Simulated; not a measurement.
Born–Oppenheimer molecular dynamics of AlBCl$_{2}$H$_{3}$N (8 atoms, charge 0, multiplicity 1). It starts at the highest image of a converged band. Of that band: The profile has 3 maxima (images 1, 4, 6) with wells between them (images 2, 5): this band takes more than one step, which may be the mechanism or a detour left from its start path. Neighbouring images differ by up to 5.7 eV, so the band resolves the path poorly. A vibrational analysis at the climbing image gives one clearly imaginary mode, 62i cm⁻¹: a first-order saddle point.

Theory: UKS r2SCAN-D4/STO-3G.

* ensemble: NVE (velocity Verlet)
* time step: 0.5 fs
* steps asked: 106
* starting velocities drawn for: 100 K
* seed: 5896

Frames 2.5 fs apart, positions in Å.

Velocities at 20.0 fs (Å/ps):

```
N 1.84 -2.51 1.20
B -2.34 2.35 -0.19
Al 0.44 -0.43 1.86
Cl -0.40 0.86 -0.60
Cl -0.13 -0.71 -1.03
H -2.35 0.92 -3.15
H 11.99 12.02 -11.89
H -3.09 3.03 8.01
```

```xyz
8
Properties=species:S:1:pos:R:3 time_fs=20.0 energy_less_start_eV=0.025 T=68
N 0.889 -0.274 1.225
B -0.517 -0.617 0.461
Al -0.929 0.213 -1.285
Cl -0.643 -0.673 -3.187
Cl -2.351 1.775 -1.500
H 0.953 -0.743 2.158
H 1.078 0.770 1.411
H 1.749 -0.595 0.711
8
Properties=species:S:1:pos:R:3 time_fs=22.5 energy_less_start_eV=0.042 T=47
N 0.892 -0.277 1.227
B -0.522 -0.611 0.461
Al -0.928 0.212 -1.280
Cl -0.644 -0.671 -3.188
Cl -2.351 1.773 -1.502
H 0.948 -0.745 2.169
H 1.100 0.775 1.385
H 1.756 -0.597 0.721
8
Properties=species:S:1:pos:R:3 time_fs=25.0 energy_less_start_eV=0.044 T=44
N 0.894 -0.277 1.226
B -0.525 -0.604 0.461
Al -0.928 0.212 -1.276
Cl -0.645 -0.669 -3.189
Cl -2.351 1.771 -1.505
H 0.946 -0.739 2.194
H 1.107 0.739 1.374
H 1.779 -0.621 0.716
8
Properties=species:S:1:pos:R:3 time_fs=27.5 energy_less_start_eV=0.031 T=60
N 0.896 -0.281 1.224
B -0.526 -0.598 0.463
Al -0.927 0.211 -1.272
Cl -0.646 -0.666 -3.190
Cl -2.351 1.769 -1.507
H 0.945 -0.713 2.193
H 1.107 0.734 1.384
H 1.774 -0.649 0.725
8
Properties=species:S:1:pos:R:3 time_fs=30.0 energy_less_start_eV=0.045 T=43
N 0.898 -0.287 1.220
B -0.525 -0.592 0.468
Al -0.928 0.212 -1.270
Cl -0.646 -0.664 -3.190
Cl -2.350 1.766 -1.509
H 0.943 -0.687 2.185
H 1.110 0.761 1.401
H 1.748 -0.674 0.745
8
Properties=species:S:1:pos:R:3 time_fs=32.5 energy_less_start_eV=0.036 T=54
N 0.897 -0.288 1.215
B -0.522 -0.586 0.473
Al -0.928 0.212 -1.269
Cl -0.647 -0.662 -3.190
Cl -2.350 1.764 -1.511
H 0.935 -0.683 2.201
H 1.111 0.752 1.400
H 1.746 -0.705 0.745
8
Properties=species:S:1:pos:R:3 time_fs=35.0 energy_less_start_eV=0.044 T=44
N 0.893 -0.288 1.213
B -0.517 -0.581 0.480
Al -0.929 0.213 -1.268
Cl -0.648 -0.660 -3.189
Cl -2.349 1.761 -1.512
H 0.920 -0.692 2.210
H 1.120 0.719 1.376
H 1.760 -0.729 0.736
8
Properties=species:S:1:pos:R:3 time_fs=37.5 energy_less_start_eV=0.019 T=75
N 0.890 -0.293 1.212
B -0.512 -0.575 0.486
Al -0.930 0.214 -1.269
Cl -0.648 -0.658 -3.187
Cl -2.348 1.758 -1.514
H 0.904 -0.698 2.186
H 1.146 0.726 1.345
H 1.748 -0.728 0.742
8
Properties=species:S:1:pos:R:3 time_fs=40.0 energy_less_start_eV=0.052 T=34
N 0.887 -0.298 1.210
B -0.507 -0.569 0.491
Al -0.931 0.215 -1.270
Cl -0.648 -0.656 -3.185
Cl -2.348 1.756 -1.515
H 0.892 -0.706 2.172
H 1.177 0.746 1.319
H 1.727 -0.721 0.749
8
Properties=species:S:1:pos:R:3 time_fs=42.5 energy_less_start_eV=0.038 T=51
N 0.884 -0.299 1.207
B -0.504 -0.563 0.494
Al -0.931 0.215 -1.270
Cl -0.648 -0.654 -3.183
Cl -2.347 1.753 -1.516
H 0.887 -0.712 2.191
H 1.192 0.724 1.306
H 1.732 -0.739 0.735
8
Properties=species:S:1:pos:R:3 time_fs=45.0 energy_less_start_eV=0.051 T=35
N 0.882 -0.300 1.204
B -0.503 -0.557 0.494
Al -0.932 0.215 -1.271
Cl -0.648 -0.652 -3.180
Cl -2.346 1.751 -1.517
H 0.894 -0.700 2.200
H 1.196 0.693 1.311
H 1.735 -0.770 0.719
8
Properties=species:S:1:pos:R:3 time_fs=47.5 energy_less_start_eV=0.028 T=64
N 0.884 -0.305 1.202
B -0.505 -0.550 0.491
Al -0.933 0.215 -1.271
Cl -0.648 -0.651 -3.178
Cl -2.346 1.749 -1.518
H 0.910 -0.675 2.186
H 1.205 0.705 1.329
H 1.706 -0.790 0.725
```

Of the whole run (53 fs, mean temperature of the second half 49 K): The conserved energy stayed within 0.088 meV per atom of its start (net change 0.035 meV per atom), so the integration is sound. The temperature averaged 0.49 of the 100 K drawn at the start: a run that starts near a minimum puts about half its kinetic energy into the potential. A run of 0.053 ps of so small a system gives no equilibrium averages. Limits of this set-up: minimal basis.

Time of the run: 6.3 min on 1 thread of Intel(R) Xeon(R) Platinum 8375C CPU @ 2.90GHz (Ice Lake) (shared host), peak memory 0.19 GiB.
